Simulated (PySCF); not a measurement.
# EPR parameters of C7H8F

Species: C₇H₈F (doublet state).
SMILES with atom numbers: `[CH3:1][C:2]1[CH:3]=[CH:4][CH2:5][C:6]([F:7])=[CH:8]1` (hydrogens: H9, H10, H11 on C1; H12 on C3; H13 on C4; H14, H15 on C5; H16 on C8)

Computed, not measured: UKS B3LYP, pcH-1 on C F H, non-relativistic, mean-field spin-orbit, GIAO in PySCF 2.14.0. Isolated species at its GFN2-xTB geometry, gas phase. A GFN2-xTB geometry isn't a minimum of the functional, and hyperfine couplings can be far from their values at a DFT geometry. The SCF solution wasn't tested for stability. ⟨S²⟩ is 0.783 where a pure state has 0.75.

- g1, g2, g3: 2.00212, 2.00332, 2.00364
- g_iso: 2.00303
- Form of g: rhombic: the two nearest values differ by 21 % of g3 − g1
- ⟨S²⟩: 0.7834 (exact 0.7500)
- α and β electrons: 30, 29
- HOMO–LUMO gap, α and β orbitals: 4.23, 4.92 eV
- Basis functions: 280

Isotropic coupling and dipolar principal values T1 to T3, in mT (MHz turned into mT with g_iso):

| atom | isotope | a_iso | T1 | T2 | T3 | Mulliken spin population |
| --- | --- | --- | --- | --- | --- | --- |
| C1 | 13C | -0.72 | -0.05 | 0.02 | 0.03 | -0.05 |
| C2 | 13C | 1.85 | -1.64 | -1.57 | 3.21 | 0.55 |
| C3 | 13C | -1.33 | -0.83 | 0.35 | 0.47 | -0.21 |
| C4 | 13C | 1.33 | -1.21 | -1.13 | 2.33 | 0.42 |
| C5 | 13C | -1.20 | -0.02 | 0.00 | 0.02 | -0.08 |
| C6 | 13C | 1.47 | -1.23 | -1.19 | 2.42 | 0.36 |
| F7 | 19F | 1.77 | -3.40 | -2.72 | 6.11 | 0.02 |
| C8 | 13C | -1.32 | -0.81 | 0.35 | 0.45 | -0.19 |
| H9 | 1H | 0.83 | -0.09 | -0.09 | 0.18 | 0.01 |
| H10 | 1H | 2.98 | -0.12 | -0.06 | 0.18 | 0.03 |
| H11 | 1H | 0.71 | -0.09 | -0.08 | 0.17 | 0.01 |
| H12 | 1H | 0.34 | -0.14 | -0.04 | 0.18 | 0.01 |
| H13 | 1H | -1.00 | -0.57 | -0.04 | 0.61 | -0.02 |
| H14 | 1H | 5.12 | -0.13 | -0.01 | 0.14 | 0.06 |
| H15 | 1H | 5.16 | -0.12 | -0.01 | 0.14 | 0.06 |
| H16 | 1H | 0.33 | -0.14 | -0.03 | 0.17 | 0.01 |

The largest Mulliken spin populations are on C2 (+0.55), C4 (+0.42), C6 (+0.36) and C3 (-0.21). Three atoms exceed +0.15. The angles at C2 add up to 360.0°, so it is planar.

The SMILES `C[C]1C=CCC(F)=C1` draws the unpaired electron on C2, whose computed spin population is only +0.55.

Axes: g2 points within 1° of the C2–C8 bond.

Under fast tumbling the dipolar parts average out, and these isotropic splittings remain: 2 × 1H (H14/H15, I = 1/2, 3 lines) with 5.14 mT, 1 × 19F (F7, I = 1/2, 2 lines) with 1.77 mT, 3 × 1H (H9/H10/H11, I = 1/2, 4 lines) with 1.51 mT, 1 × 1H (H13, I = 1/2, 2 lines) with 1.00 mT, 1 × 1H (H12, I = 1/2, 2 lines) with 0.34 mT and 1 × 1H (H16, I = 1/2, 2 lines) with 0.33 mT.

Class means assume fast exchange of nuclei equivalent by connectivity; if that motion is slow, each nucleus keeps its own coupling. The three 1H nuclei of mean +42.2 MHz run from 19.9 to 83.6 MHz in the frozen geometry.

The 13C coupling of C2 (52.0 MHz) shows only in satellite lines or after enrichment, since that isotope makes up about 1.07 % of natural carbon.

β density exceeds α density at some nuclei, such as C3 (-0.0331), C8 (-0.0328) and C5 (-0.0299), spin density in bohr⁻³. In a single determinant that takes different orbitals for the two spins, that is spin polarisation.

Run time: the PySCF run behind this (16 atoms in its input) took 62 s (wall time) on one thread of Arm Neoverse V2, with a peak memory of 0.96 GiB. The host was shared with other jobs.
